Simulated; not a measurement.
Reactions of C$_{4}$H$_{11}$B, SMILES `CBC(C)C`.

Isolated molecules relaxed with PBE0-D4/def2-TZVP; ΔE leaves out vibrations. CBS: MP2 limit from def2 TZ/QZ plus the TZ coupled-cluster correction, frozen cores. This one scheme is used for every species. DFT in def2-TZVPP. def2 core potentials past Kr. For Ga, I, Se outer-core shells are correlated without core-valence functions, which leaves a few kJ/mol of doubt a bond. Scalar relativity is left out up to krypton. One conformer a species, not always the lowest.

| reaction | B2PLYP (kJ/mol) | r2SCAN-D4 (kJ/mol) | HF/CBS(def2) (kJ/mol) | CCSD(T)/CBS(def2) (kJ/mol) |
| --- | --- | --- | --- | --- |
| `CBC(C)C` + `BNCC` → `BN(C)CC` + `BC(C)C` | 81 | 84 | 81 | 79 |
| `CBC(C)C` + HI → `CBI` + `CCC` | -89 | -87 | -90 | -87 |
| `CBC(C)C` + `CCO` → `CBCCO` + `CCC` | -9 | -8 | -11 | -7 |
| `CBC(C)C` + `N=CS` → `CC(=N)S` + `CBCC` | -29 | -32 | -30 | -28 |
| `CBC(C)C` + `NC[SiH3]` → `CBNC[SiH3]` + `CCC` | -162 | -158 | -157 | -155 |
| `CBC(C)C` + H–F → `CBF` + `CCC` | -169 | -163 | -186 | -152 |
| `CBC(C)C` + `CC(=O)CC(C)=O` → `CC(=O)CC(=O)CC(C)C` + `BC` | 37 | 39 | 34 | 32 |
| `CBC(C)C` + CH₃OH → `CC(C)CO` + `BC` | 20 | 22 | 16 | 19 |
| `CBC(C)C` + `FCS` → `CBSCF` + `CCC` | -108 | -108 | -102 | -104 |
| `CBC(C)C` + `C[Se][GaH2]` → `[CH3][GaH][Se]C` + `BC(C)C` | 15 | 20 | 17 | 13 |

Largest T1 diagnostic: 0.015, for `CC(=O)CC(C)=O`.

Wall-clock times of runs on species here: PBE0-D4/def2-TZVP vibrational analysis (20 runs), 1.2 s to 17 min each. They ran on 2 to 8 threads of various AMD EPYC, Arm Neoverse and Intel Xeon processors (where recorded), plus one NVIDIA H100 GPU for one of the runs. Some shared hosts and GPUs; development build.
